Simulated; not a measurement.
CH4AlNO can be A, `N=C[O][AlH2]`, or B, `C1[NH][AlH][O]1`.

Calculated with an electronic-structure code (gas phase, PBE0-D4/def2-TZVP geometries, no zero-point term in ΔE). CBS: MP2 limit from def2 TZ/QZ plus the TZ coupled-cluster correction, frozen cores. Functionals use def2-TZVPP. B3LYP here is the variant with VWN-RPA as its local correlation; programs differ in this. One conformer a species, not always the lowest.

Which isomer does CCSD(T)/CBS put lower? Give the gap. (An estimate is asked.)

The calculation gave: B, by 11.9 kcal/mol.

Give E(B) − E(A) in kcal/mol with B2PLYP, PBE0-D4, B3LYP-D4, MP2/def2-TZVPP, B3LYP, CCSD(T)/def2-TZVPP, HF/def2-TZVPP. (An estimate is asked.)

Computed: B2PLYP -9.4, PBE0-D4 -12.7, B3LYP-D4 -8.0, MP2/def2-TZVPP -13.2, B3LYP -7.7, CCSD(T)/def2-TZVPP -10.5, HF/def2-TZVPP -4.6. None reverses the order clearly.

Does the order hold for the free energy at 298.15 K (harmonic terms from PBE0-D4)? (Estimate.)

The calculation gave: Yes: G(B) − G(A) = -6.9 kcal/mol, for one conformer each. Modes under 60 cm⁻¹, often nearly free rotors, make the harmonic entropy too high.

Largest T1 diagnostic: 0.015.

At CCSD(T), def2-SVP lies +6.2 kcal/mol from the extrapolated value and def2-TZVPP +1.4 kcal/mol. From r2SCAN to r2SCAN0 (25 % exact exchange), in def2-TZVPP and without D4, E(B) − E(A) moves by −1.5 kcal/mol.

Wall-clock times of runs on species here (8 atoms): CCSD(T)/def2-SVP single point (2 runs), 1.7 to 2.3 s each; B3LYP-D4/def2-TZVPP single point (2 runs), 2.6 to 3.8 s each; CCSD(T)/def2-TZVPP single point (2 runs), 29 to 52 s each; PBE0-D4/def2-TZVP vibrational analysis (2 runs), 54 to 99 s each. They ran on 2 to 4 threads of Arm Neoverse V1 (where recorded). Some hosts were shared with other jobs. The program was a development build.
